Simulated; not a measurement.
Species: Ru XV. Configuration: [Ar] 3d10 4s1 4p1 (not the ground configuration). All-electron calculation, scalar-relativistic Kohn-Sham, PBE, spin-polarised, spherical densities, finite nucleus; open shells are filled with parallel spins first (spin-orbit coupling, left out, can overturn this in heavy ions); Fermi nuclear charge, rms radius 4.4809 fm. Program: a radial shooting solver on a logarithmic mesh with Libxc functionals.

Normalised radial functions P(r) = r R(r), r in bohr:

r         3d down    4p up
0.004485   0.0002   0.0108
0.005793   0.0004   0.0170
0.007423   0.0009   0.0263
0.009513   0.0018   0.0404
0.01219    0.0035   0.0613
0.01562    0.0070   0.0916
0.02018    0.0139   0.1357
0.02586    0.0267   0.1932
0.03314    0.0503   0.2650
0.04246    0.0926   0.3457
0.05441    0.1650   0.4210
0.06973    0.2828   0.4639
0.09007    0.4684   0.4330
0.1154     0.7187   0.2895
0.1479     1.0253   0.0199
0.1895     1.3407  -0.3288
0.2429     1.5814  -0.6279
0.3113     1.6515  -0.6976
0.4021     1.4849  -0.3922
0.5152     1.1260   0.2195
0.6603     0.6929   0.8734
0.8461     0.3290   1.2158
1.084      0.1121   1.0674
1.389      0.0247   0.6167
1.795      0.0029   0.2154
2.3        0.0002   0.0437
2.947      0.0000   0.0044

3d down: eigenvalue -579.70 eV, 0 radial nodes, <r> = 0.376 bohr, 90 % of the charge inside 0.594 bohr. 4p up: eigenvalue -307.92 eV, 2 radial nodes at r = 0.150, 0.475 bohr, <r> = 0.931 bohr, 90 % of the charge inside 1.33 bohr.

The run behind this took 0.12 s (wall time) on one thread (processor not recorded).
